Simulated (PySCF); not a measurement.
Cost against size for one kind of job: GIAO KT3/pcSseg-2 NMR shielding, non-relativistic, gas phase (PySCF 2.14.0, density-fitted response routines); work: shieldings. Hardware: one thread, Arm Neoverse V2 (aarch64), shared host. Other jobs ran on the host; a repeat could differ by tens of per cent or more. Peak memory is the resident size of the whole Python process, interpreter and libraries included.

```json
{"species (SMILES)": "[CH3][GeH2][CH2][SiH2]N", "atoms": "16", "electrons": "76", "basis functions": "368", "SCF cycles": "13", "wall time": "76 s", "peak memory": "1.3 GiB"}
{"species (SMILES)": "CN[SiH2][CH2][GeH3]", "atoms": "16", "electrons": "76", "basis functions": "368", "SCF cycles": "13", "wall time": "87 s", "peak memory": "1.3 GiB"}
{"species (SMILES)": "C[CH2][GeH2][NH][SiH3]", "atoms": "16", "electrons": "76", "basis functions": "368", "SCF cycles": "13", "wall time": "?", "peak memory": "?"}
{"species (SMILES)": "CC[N]([SiH3])[GeH3]", "atoms": "16", "electrons": "76", "basis functions": "368", "SCF cycles": "13", "wall time": "?", "peak memory": "?"}
{"species (SMILES)": "CCN[SiH2][GeH3]", "atoms": "16", "electrons": "76", "basis functions": "368", "SCF cycles": "12", "wall time": "80 s", "peak memory": "1.3 GiB"}
```

Question: Estimate the withheld figures.

Answer: `C[CH2][GeH2][NH][SiH3]`: 77 s, 1.3 GiB; `CC[N]([SiH3])[GeH3]`: 78 s, 1.3 GiB.
